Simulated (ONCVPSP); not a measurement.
Pseudopotential generation for Cm: ONCV, PBE, scalar-relativistic.

- Element: curium (Cm)
- Generator: ONCVPSP 4.0.1
- Type: optimised norm-conserving Vanderbilt (ONCV)
- Functional: PBE
- Relativity: scalar-relativistic
- Frozen core: [Xe] 4f14 5d10
- Valence charge: 18
- Reference configuration: 5f7 6s2 6p6 6d1 7s2
- Partial waves: 6s+7s: rc 2.35 bohr, ncon 4, nbas 7, qcut 5.9 1/bohr, 2 projectors; 6p: rc 2.45 bohr, ncon 4, nbas 9, qcut 6.1 1/bohr, 2 projectors, debl 2.1 Ha; 6d: rc 3.05 bohr, ncon 3, nbas 8, qcut 6.2 1/bohr, 2 projectors, debl 2.8 Ha; 5f: rc 1.75 bohr, ncon 3, nbas 8, qcut 9 1/bohr, 2 projectors, debl 3.4 Ha
- Local potential: polynomial inside 1.55 bohr (lpopt 5, dvloc0 0 Ha)
- Core correction: none

All-electron outer shells of the reference configuration (PBE, scalar-relativistic, ld1.x):

| shell | level (eV) | outermost node (bohr) | outermost maximum (bohr) |
| --- | --- | --- | --- |
| 5d | -121.04 | 0.40 | 0.73 |
| 6s | -56.05 | 0.72 | 1.23 |
| 6p | -25.95 | 0.82 | 1.49 |
| 5f | -6.80 | 0.40 | 0.91 |
| 7s | -4.53 | 1.60 | 3.23 |
| 6d | -2.01 | 0.98 | 2.25 |

(1) Estimate the cutoffs (Ha) at which the residual kinetic energy of the hardest occupied pseudo-wave falls to 1 and 0.1 mHa per electron.

(2) What does a ghost test show?

(3) Which valence shell sets the plane-wave cutoff?

Answers

(1) 34 Ha and 38 Ha.

(2) No bound ghost flagged; GHOST(+) flagged for s at 35.1 eV, p at 120.7 eV.

(3) 5f: 34 Ha for 1 mHa per electron, against 11 Ha for 6s.

Its largest configuration-test error is +26 meV (5f8 6s2 6p6 6d1 7s0). 1 of 4 tests not solved or not reliable.

Timing: the ONCVPSP run behind this needed 7.3 s of wall time on one thread (processor not recorded).
